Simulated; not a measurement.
The numbers below are computed, except where a source is named.
The uranium ion U2+, 90 electrons, occupied as [Rn] 5f4. Level of theory: scalar-relativistic Kohn-Sham, PBEsol, spin-polarised, spherical densities, finite nucleus; open shells are filled with parallel spins first (spin-orbit coupling, left out, can overturn this in heavy ions); Fermi nuclear charge, rms radius 5.8571 fm (a radial shooting solver on a logarithmic mesh with Libxc functionals).

Normalised radial functions P(r) = r R(r), r in bohr:

```
   r/bohr * 6p up, o 5f down (the largest magnitude, 0.873, reaches the edge; | marks zero, & curves that meet)
0.0006298                             &
0.0007332                             &
0.0008468                             &
0.0009858                             &
 0.001138                             &
 0.001325                             &
 0.001531                             &
 0.001768                             &
 0.002058                             &
 0.002377                             &
 0.002767                             &
 0.003195                             &
  0.00372                             o*
 0.004296                             o*
 0.004961                             o*
 0.005776                             o*
  0.00667                             o*
 0.007765                             o *
 0.008968                             o *
  0.01044                             o *
  0.01206                             o  *
  0.01392                             o  *
  0.01621                             o   *
  0.01872                             o   *
  0.02179                             o    *
  0.02517                             o    *
   0.0293                             o    *
  0.03384                             o    *
  0.03908                             o   *
   0.0455                             |o *
  0.05255                             |o*
  0.06117                             *o
  0.07065                          *  | o
  0.08224                        *    |  o
  0.09498                       *     |   o
   0.1097                      *      |    o
   0.1277                       *     |      o
   0.1475                          *  |        o
   0.1717                             *          o
   0.1983                             |    *      o
   0.2308                             |       *    o
   0.2666                             |         * o
   0.3079                             |       * o
   0.3584                             |   *  o
   0.4139                          *  | o
   0.4819                    *    o   |
   0.5565               *   o         |
   0.6479             o *             |
   0.7482        o          *         |
   0.8641     o                     * |
    1.006   o                         |       *
    1.162   o                         |                *
    1.352     o                       |                       *
    1.562       o                     |                          *
    1.818          o                  |                         *
      2.1             o               |                      *
    2.425                o            |                 *
    2.823                   o         |           *
    3.261                      o      |      *
    3.796                        o    |   *
    4.384                          o  | *
    5.103                           o |*
    5.894                            o*
```

6p up: eigenvalue -34.770 eV, 4 radial nodes at r = 0.0595, 0.169, 0.390, 0.889 bohr, <r> = 1.83 bohr, 90 % of the charge inside 2.64 bohr. 5f down (empty): eigenvalue -12.149 eV, 1 radial node at r = 0.438 bohr, <r> = 1.57 bohr, 90 % of the charge inside 2.63 bohr.

Run time: the run behind this needed 0.34 s on one thread (processor not recorded).
